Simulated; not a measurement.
HGe, charge +3, singlet, geometry from GFN2-xTB of the parent state (a state made from the parent by changing its charge); HF/6-31G*.

Here is a job for the program.
Input:
```yaml
crystal:
  periodic: [false, false, false]
  atoms:
    - {symbol: Ge, position_ang: [-0.00000000, -0.00000000, -0.04941072]}
    - {symbol: H, position_ang: [0.00000000, 0.00000000, 1.58114315]}
basis:
  gaussian:
    orbitals: 6-31G*
hamiltonian:
  xc: hf
total_charge: 3
```

Problem. Predict the main parts of the log of this run.

Solution. 
```
Functional definition: HF
342 factors; integrals over basis functions are off by at most 5.2e-4 eV
mean field evaluation 1: about -56427.7536 eV, gradient 1.3e1 eV
mean field evaluation 2: about -56427.7534 eV, gradient 1.3e1 eV
mean field evaluation 4: about -56427.9538 eV, gradient 6.2e-1 eV
mean field evaluation 8: about -56427.9548 eV, gradient 1.2e-5 eV
mean field -56427.95480714 eV, -2073.6890909209 hartree, gradient 1.1e-5 eV, S^2 0.000000; 0 other end points of the search recorded, 0 dependent functions left out
reference -56427.95480714 eV, -2073.6890909209 hartree; 15, 15 occupied and 22, 22 virtual orbitals, 342 factors
Total energy: -56427.95480714 eV, -2073.6890909209 hartree
```
